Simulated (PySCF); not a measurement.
**Finite-field polarisability of Rn (radon, neutral)**

[Rn], closed-shell 1S. All numbers are calculated (PySCF 2.14, the spin-free X2C one-electron Hamiltonian (Gaussian nucleus), in ANO-RCC-VTZP). Frozen: [Xe] 4f14 5d10. Energy changes in a uniform field (μhartree):

| axis | F (au) | HF | MP2 | CCSD | CCSD(T) |
| --- | --- | --- | --- | --- | --- |
| x | 0.0031 | -102.797 | -101.981 | -101.700 | -101.628 |
| x | 0.0062 | -411.193 | -407.929 | -406.804 | -406.514 |

Task: Derive α along x at CCSD(T) from the two fields.

Result: With ΔE = −αF²/2 − γF⁴/24, α = −(16 ΔE(F) − ΔE(2F))/(6F²) = 21.15 bohr³.

Task: And the mean polarisability at each level?

Result: HF 21.39, MP2 21.22, CCSD 21.17, CCSD(T) 21.15 bohr³. Reference: 35 ± 2 bohr³ (recommended; Schwerdtfeger and Nagle, table of static dipole polarizabilities (2023 update)).

CCSD(T) lies more than 5 % below the reference, which points to too few diffuse and polarisation functions.

The basis has no added diffuse functions, which lowers α.
